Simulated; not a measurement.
All-electron atom: O IV in [He] 2s2 2p0.5 3d0.5 (fractional occupations, a model configuration).

Method: Dirac Kohn-Sham, PBE, spin-unpolarised, spherical densities, point nucleus; open shells are shared between the two j in proportion to 2j + 1; computed with a radial shooting solver on a logarithmic mesh with Libxc functionals.

Energy parts (hartree):
part                      energy
total                  -70.28030
kinetic                 70.28411
electron-nucleus      -154.40211
Hartree                 20.26654
exchange-correlation    -6.42884

Orbitals (lengths in bohr, moments of r in powers of bohr; <r^-3> diverges for s and p1/2; r(max) is where P^2 peaks):
orbital      occ.  eigenvalue (hartree)   <r^-3>  r(max)  small-component weight
1s1/2           2             -21.94195        -  0.1290                7.78e-04
2s1/2           2              -3.12492        -  0.7960                1.22e-04
2p1/2    0.166667              -2.60853        -  0.6881                1.11e-04
2p3/2    0.333333              -2.60604    9.012  0.6889                1.11e-04
3s1/2           0              -0.98831        -   2.394                3.45e-05
3p1/2           0              -0.85862        -   2.469                3.12e-05
3p3/2           0              -0.85816    1.672   2.471                3.11e-05
3d3/2         0.2              -0.72269   0.2041   2.141                2.62e-05
3d5/2         0.3              -0.72262   0.2039   2.142                2.62e-05
4f5/2           0              -0.34575  0.01896   4.372                1.13e-05
4f7/2           0              -0.34574  0.01895   4.373                1.13e-05

The highest occupied level is 3d5/2 at -19.663 eV. The configuration is held as typed, so some empty levels lie below it. The density falls to 0.001 e/bohr^3 at r = 3.21 bohr. Summed over all electrons, <r^2> = 6.563 bohr^2, which gives a Langevin (diamagnetic) susceptibility term of -5.2 x 10^-6 cm^3/mol.

The run behind this took 0.15 s on one thread (processor not recorded).
